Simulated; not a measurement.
Two members of one family (Series AgX(CO)), computed with an electronic-structure code in the gas phase; def2 core potentials for Ag, no spin–orbit coupling. The two geometries come from different levels. Binding counts from free atoms in the multiplicity of their measured ground term, without zero-point energy. Names give formal oxidation states. The structures are stationary points that may keep the symmetry of their start.

First: Ag(CO)(SH) (singlet, charge 0, B3LYP-D4/def2-TZVP geometry).

```csv
atom,x (Å),y (Å),z (Å)
Ag1,0.230,0.079,-0.091
C2,-0.695,1.656,0.805
O3,-1.217,2.518,1.301
S4,1.330,-1.680,-1.121
H5,0.351,-2.574,-0.894
```

```tsv
level	HOMO (eV)	LUMO (eV)	gap (eV)	binding per atom (eV)
PBE-D4/def2-SVP	-5.19	-3.30	1.89	3.89
r2SCAN-D4/def2-TZVP	-5.51	-3.25	2.26	3.74
B97M-V/def2-TZVP	-5.50	-3.18	2.33	3.70
PBE0-D4/def2-SVP	-6.10	-2.45	3.66	3.68
LC-ωPBE/def2-TZVP	-8.75	-0.25	8.49	3.66
```

Metal–donor distances: 1 × C 2.04 Å, 1 × S 2.32 Å.

Second: Ag(CO)(SiH3) (singlet, charge 0, PBE0-D4/def2-SVP geometry).

```xyz
7

Ag   -0.401   -0.322    0.707
C    -1.379   -1.081    2.437
O    -1.899   -1.474    3.355
Si    0.713    0.557   -1.261
H     0.357   -0.174   -2.527
H     2.214    0.493   -1.177
H     0.394    2.000   -1.534
```

Estimate the same table for the second.


| level | HOMO (eV) | LUMO (eV) | gap (eV) | binding per atom (eV) |
| --- | --- | --- | --- | --- |
| PBE-D4/def2-SVP | -5.57 | -3.44 | 2.13 | 3.53 |
| r2SCAN-D4/def2-TZVP | -5.82 | -3.31 | 2.51 | 3.46 |
| B97M-V/def2-TZVP | -5.77 | -3.27 | 2.50 | 3.43 |
| PBE0-D4/def2-SVP | -6.40 | -2.48 | 3.92 | 3.40 |
| LC-ωPBE/def2-TZVP | -8.82 | -0.22 | 8.59 | 3.40 |

Metal–donor distances: 1 × C 2.13 Å, 1 × Si 2.43 Å.

Time and hardware: 18 timed runs behind this (inputs of 5 to 7 atoms) took 0.55 to 28 s of wall time each (median 2.4 s), on 4 threads of Arm Neoverse V2. Of these: PBE-D4/def2-SVP single point (2 runs, 5 to 7 atoms), 0.55 to 0.75 s each; LC-wPBE/def2-TZVP single point (2 runs, 5 to 7 atoms), 1.4 to 2 s each; r2SCAN-D4/def2-TZVP single point (6 runs, 5 to 7 atoms), 2.2 to 24 s each; PBE0-D4/def2-SVP relaxation (7 atoms), 28 s. Each time covers all that its run computed. The hosts were shared, and the program was a development build.
